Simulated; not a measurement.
H2Al2Cl4, singlet, geometry from GFN2-xTB (such geometries of metal compounds can be far from the true shape). Base run: CAM-B3LYP/3-21G.

The input:
Input:
```yaml
crystal:
  periodic: [false, false, false]
  atoms:
    - {symbol: Al, position_ang: [1.33269226, 0.01095824, 0.00037861]}
    - {symbol: Al, position_ang: [-1.33269226, -0.01095824, -0.00037861]}
    - {symbol: H, position_ang: [-0.00976313, 1.18733174, 0.00045250]}
    - {symbol: Cl, position_ang: [2.13067641, 0.01681745, 1.84346011]}
    - {symbol: Cl, position_ang: [2.13171188, 0.01823062, -1.84224920]}
    - {symbol: H, position_ang: [0.00976313, -1.18733174, -0.00045250]}
    - {symbol: Cl, position_ang: [-2.13171188, -0.01823062, 1.84224920]}
    - {symbol: Cl, position_ang: [-2.13067641, -0.01681745, -1.84346011]}
basis:
  gaussian:
    orbitals: 3-21G.json
hamiltonian:
  xc: cam_b3lyp
```
The basis file holds 3-21G in the JSON format of the Basis Set Exchange.

Each row names what was changed in the base input (with any setting that the change needs).

| change | ΔE vs base (kcal/mol) | <S^2> |
|---|---|---|
| base | 0.000 | 0.000 |
| charge = 1; multiplicity = 2 | [?] | [?] |
| charge = 1; multiplicity = 4 | 420.3 | 3.765 |
| charge = 0; multiplicity = 3 | 146.2 | 2.007 |
| charge = 1; multiplicity = 2; reference = restricted open-shell | 271.7 | 0.750 |
| reference = unrestricted | 0.000 | 0.000 |
| charge = 0; multiplicity = 5; reference = restricted open-shell | [?] | 6.000 |
| charge = 0; multiplicity = 5 | 311.2 | 6.008 |
| charge = -1; multiplicity = 2 | -7.40 | 0.753 |
| charge = 1; multiplicity = 4; reference = restricted open-shell | [?] | 3.750 |
| charge = 2; multiplicity = 1 | 669.7 | 0.000 |

Fill in the missing entries.


- charge = 1; multiplicity = 2, ΔE vs base (kcal/mol): 270.5
- charge = 1; multiplicity = 2, <S^2>: 0.760
- charge = 0; multiplicity = 5; reference = restricted open-shell, ΔE vs base (kcal/mol): 312.6
- charge = 1; multiplicity = 4; reference = restricted open-shell, ΔE vs base (kcal/mol): 422.2

All states are at the same geometry, so the differences are vertical. Another spin state of an ion may lie lower. Anions depend strongly on diffuse functions, and one that lies above the neutral species isn't bound at this level. A row whose <S^2> is well above S(S+1) is a mixture of spin states.
